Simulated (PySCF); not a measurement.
## Structure from NMR data

Molecular formula: C₆H₈N₂OSi. Simulated spectra:

¹H NMR (400 MHz, computed): δ 8.21 (s, 1H), 4.65 (s, 3H), 2.92 (t, 2H), 2.38 (t, 2H).

¹³C{¹H} NMR (computed): δ 175.0, 152.8, 133.1, 125.0, 24.4, 21.9.

All values are calculated (PySCF 2.14.0 with density-fitted response routines): GFN2-xTB structure, shielding tensors at PBE0/pcSseg-1 (GIAO). One averaged value for each set of equivalent atoms, one conformer, relativity neglected, isolated molecule.

Scale: ¹H (σref 31.72) and ¹³C (σref 186.93) vs TMS (reference shieldings calculated alike).

Question: Which of these isomers gave the spectra?
A. C=CC/C(C#N)=N/[SiH2]C=O
B. N#CCCc1cnoc1[SiH3]
C. C=C[Si@H](C=O)/N=C(/C)C#N

Answer: B. 

- The formula gives 5 degrees of unsaturation (1 ring in the answer).
- 6 carbon signals for 6 carbons: no two carbons are equivalent.
- Carbon types of the structure: 3 × C, 1 × CH, 2 × CH2, leaving 3 H on heteroatoms.
- δC 175.0: substituted aromatic carbon next to the ring oxygen.
- δC 152.8: aromatic CH next to a ring nitrogen; the adjacent pyridine-type nitrogen withdraws density from it.
- δC 133.1: substituted aromatic carbon.
- δC 125.0: nitrile carbon; typical of a nitrile.
- δH 2.92: hydrogen on an sp3 CH2 on an aromatic ring; benzylic-type position, deshielded by the ring.

The others: C=CC/C(C#N)=N/[SiH2]C=O would give 6 signals for carbon-bound and other non-exchanging H, not 4; C=C[Si@H](C=O)/N=C(/C)C#N would give 6 signals for carbon-bound and other non-exchanging H, not 4.

Shifts are as computed. Against solution values, carbons near 30 ppm lie about +3 ppm off and those near 130 ppm about +5 ppm. Of 1211 compounds with measured shifts, 218 miss one by over three times the rms of a fit or turn the order of signals round; such compounds aren't used in these exercises. No couplings were computed; multiplicities are counted from neighbouring protons, with m where these are inequivalent, close in shift, in a saturated or five-membered ring or joined by F or P, and br s for small geminal =CH2 splittings.

Cost: 3 timed runs behind this (PBE0/pcSseg-1 NMR shielding; inputs of 18 atoms) needed 43 s to 1.8 min of wall time each, on one thread of Arm Neoverse N1 or Intel Xeon 6975P-C. The hosts were shared with other jobs.
